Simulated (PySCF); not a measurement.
methoxydifluoroborane, CH3BF2O, SMILES COB(F)F, point group Cs.

Level: B3LYP/pcSseg-1 in PySCF (density fitting, grid level 2); geometry and Hessian at that level, cubic constants and property derivatives from steps of ±0.6 along each species' dimensionless normal coordinates, second-order vibrational perturbation theory. The parent has the commonest isotopes.

Equilibrium geometry (Å):

```csv
atom,x,y,z
C1,-1.0673,-0.0764,0.2262
O2,0.2291,-0.6745,0.1399
B3,1.3165,-0.0149,-0.2696
F4,2.4782,-0.6461,-0.3215
F5,1.2884,1.2664,-0.6333
H6,-1.0448,0.9790,-0.0615
H7,-1.7439,-0.6249,-0.4353
H8,-1.4200,-0.1709,1.2569
```

(1) Give the equilibrium and ground-state rotational constants (MHz) of parent; ²H at 8; ²H at 7; ¹⁸O at 2, ²H at 8; ²H at 6.

(2) How is the parent's vibrational correction B0 − Be made up?

(3) And its quartic centrifugal distortion constants from the harmonic force field?

(4) Which nuclear quadrupole couplings χaa, χbb, χcc (MHz) does the parent show, at equilibrium and averaged?

A mode lies under 250 cm⁻¹, where this perturbation treatment is rough. Internal rotors are held in one well.

Results:

(1) 
```tsv
species	Ae	Be	Ce	A0	B0	C0	Δ0 (u Å²)	harmonic ZPE (cm⁻¹)
parent	9656.1	3931.3	2844.1	9603	3905.8	2826.2	-3.201	11491
²H at 8	9501.1	3717.9	2739.7	9309	3750	2794.6	-8.218	10786
²H at 7	9497.7	3719.2	2741.2	9612.4	3629.9	2639.9	-0.367	10786
¹⁸O at 2, ²H at 8	9347.2	3689.9	2711.7	9134.9	3723.4	2764.7	-8.253	10742
²H at 6	9465.6	3821.2	2770	9415.3	3794.8	2752.9	-3.276	10784
```

Δ0 = Ic − Ia − Ib from the ground-state constants.

(2) 
```json
{"axis": "a", "harmonic": "20.6", "Coriolis": "-89.3", "cubic": "15.4", "total (MHz)": "-53.2"}
{"axis": "b", "harmonic": "5.87", "Coriolis": "-11", "cubic": "-20.4", "total (MHz)": "-25.5"}
{"axis": "c", "harmonic": "1.51", "Coriolis": "-4.15", "cubic": "-15.3", "total (MHz)": "-17.9"}
```

(3) Asymmetric top, A reduction, Ir representation: ΔJ = 0.763 kHz, ΔJK = 8.55 kHz, ΔK = 1.14 kHz, δJ = 0.212 kHz, δK = -3.99 kHz.

(4) 11B at 3: -1.8, -0.8, 2.6 and -1.8, -0.8, 2.6.

Timing: the PySCF run behind this (8 atoms in its input) took 17 min of wall time on one thread of Intel Xeon 6985P-C, with a peak memory of 0.6 GiB. The host was shared with other jobs.
